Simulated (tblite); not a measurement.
Compound: C₆H₅NO₂.
Bonds: N1–C2 (triple), C2–C3, C3–C4, C4–O5 (double), C4–C6, C6–C7, C7–C8, C8–O9 (double), C3–C8. Hydrogens: H10 on C3; H11, H12 on C6; H13, H14 on C7.

Computed with GFN2-xTB (tblite), gas phase: Langevin dynamics at 200 K from the optimised GFN2-xTB geometry, time step 0.5 fs, friction 0.01 fs⁻¹, 2000 steps. The instantaneous temperature is 2·E(kin)/(3Nk) with all 3N coordinates.

```
t (fs)  T (K)  E(pot) above start (eV)  N1≡C2 (Å)  C2–C3 (Å)  C3–C4 (Å)  C4=O5 (Å)  C4–C6 (Å)  C3–H10 (Å)
     0    155                    0.000      1.142      1.442      1.531      1.194      1.512       1.093
    25    124                    0.231      1.128      1.450      1.516      1.189      1.556       1.091
    50    187                    0.203      1.141      1.455      1.504      1.219      1.517       1.081
    75    129                    0.239      1.144      1.455      1.561      1.177      1.518       1.084
   100    129                    0.241      1.136      1.458      1.562      1.187      1.480       1.117
   125    161                    0.253      1.127      1.423      1.549      1.216      1.492       1.100
   150    166                    0.283      1.132      1.424      1.556      1.185      1.566       1.083
   175    137                    0.253      1.145      1.449      1.485      1.198      1.555       1.080
   200    146                    0.235      1.169      1.485      1.552      1.200      1.547       1.075
   225    214                    0.210      1.154      1.449      1.509      1.188      1.523       1.133
   250    207                    0.334      1.127      1.446      1.560      1.181      1.507       1.129
   275    177                    0.348      1.122      1.455      1.515      1.199      1.496       1.088
   300    150                    0.242      1.145      1.440      1.576      1.197      1.481       1.057
   325    184                    0.235      1.156      1.423      1.542      1.191      1.552       1.059
   350    206                    0.318      1.154      1.423      1.473      1.185      1.501       1.079
   375    249                    0.337      1.125      1.490      1.515      1.209      1.523       1.139
   400    230                    0.393      1.134      1.476      1.519      1.204      1.521       1.124
   425    217                    0.368      1.165      1.449      1.530      1.173      1.526       1.113
   450    248                    0.333      1.161      1.438      1.538      1.212      1.509       1.102
   475    245                    0.319      1.134      1.455      1.535      1.205      1.518       1.072
   500    240                    0.285      1.130      1.432      1.545      1.179      1.520       1.080
   525    187                    0.341      1.134      1.399      1.576      1.214      1.520       1.111
   550    180                    0.292      1.156      1.431      1.545      1.197      1.494       1.119
   575    155                    0.322      1.154      1.455      1.561      1.184      1.548       1.090
   600    173                    0.319      1.141      1.495      1.523      1.201      1.505       1.075
   625    264                    0.188      1.134      1.448      1.510      1.202      1.495       1.108
   650    210                    0.316      1.146      1.394      1.575      1.194      1.515       1.097
   675    221                    0.280      1.155      1.456      1.539      1.189      1.511       1.067
   700    174                    0.393      1.143      1.443      1.525      1.200      1.475       1.099
   725    235                    0.212      1.142      1.460      1.531      1.203      1.493       1.121
   750    130                    0.403      1.141      1.454      1.520      1.187      1.580       1.117
   775    147                    0.234      1.140      1.441      1.522      1.186      1.486       1.074
   800    162                    0.247      1.146      1.484      1.521      1.204      1.496       1.100
   825    169                    0.271      1.143      1.462      1.525      1.191      1.468       1.101
   850    180                    0.166      1.139      1.407      1.559      1.183      1.564       1.127
   875    127                    0.254      1.146      1.438      1.514      1.211      1.514       1.099
   900    158                    0.285      1.159      1.416      1.560      1.203      1.513       1.067
   925    170                    0.169      1.134      1.454      1.537      1.182      1.515       1.060
   950    171                    0.253      1.110      1.463      1.509      1.219      1.496       1.100
   975    182                    0.253      1.141      1.482      1.532      1.164      1.588       1.129
  1000    155                    0.265      1.169      1.436      1.549      1.226      1.521       1.053
```

**Question.** From 500 fs on, how do temperature and potential energy compare with equipartition?

**Answer.** The mean temperature of these 21 frames is 180 K against the target 200 K, and the mean potential energy 0.27 eV against 36 × kT/2 = 0.31 eV for 36 classical harmonic modes. For 14 atoms in a canonical ensemble the temperature itself scatters by T·√(2/(3N)) = 44 K; here its standard deviation is 35 K. The whole run lasts only 10 friction times of 100 fs, so these averages carry a wide statistical error.

**Question.** What are the kinetic and total energies of the listed frame with the highest potential energy?

**Answer.** The one at 750 fs, 0.403 eV above the start. Its kinetic energy is 3NkT/2 = 0.236 eV at 130 K, so the sum is 0.64 eV; over the listed frames the sum runs from 0.28 to 0.81 eV, since the thermostat adds and removes energy.

**Question.** How much do the listed bonds fluctuate from 500 fs on?

**Answer.** 
```json
{"bond": "N1≡C2", "at the start (Å)": "1.142", "mean (Å)": "1.143", "standard deviation (Å)": "0.012"}
{"bond": "C2–C3", "at the start (Å)": "1.442", "mean (Å)": "1.445", "standard deviation (Å)": "0.026"}
{"bond": "C3–C4", "at the start (Å)": "1.531", "mean (Å)": "1.537", "standard deviation (Å)": "0.020"}
{"bond": "C4=O5", "at the start (Å)": "1.194", "mean (Å)": "1.196", "standard deviation (Å)": "0.014"}
{"bond": "C4–C6", "at the start (Å)": "1.512", "mean (Å)": "1.515", "standard deviation (Å)": "0.031"}
{"bond": "C3–H10", "at the start (Å)": "1.093", "mean (Å)": "1.095", "standard deviation (Å)": "0.022"}
```

The motion is classical and holds no zero-point motion.

The cost below is that of the whole dynamics run. Time: 12 s wall; peak memory 0.17 GiB. Hardware: Arm Neoverse V1, one thread (shared host).
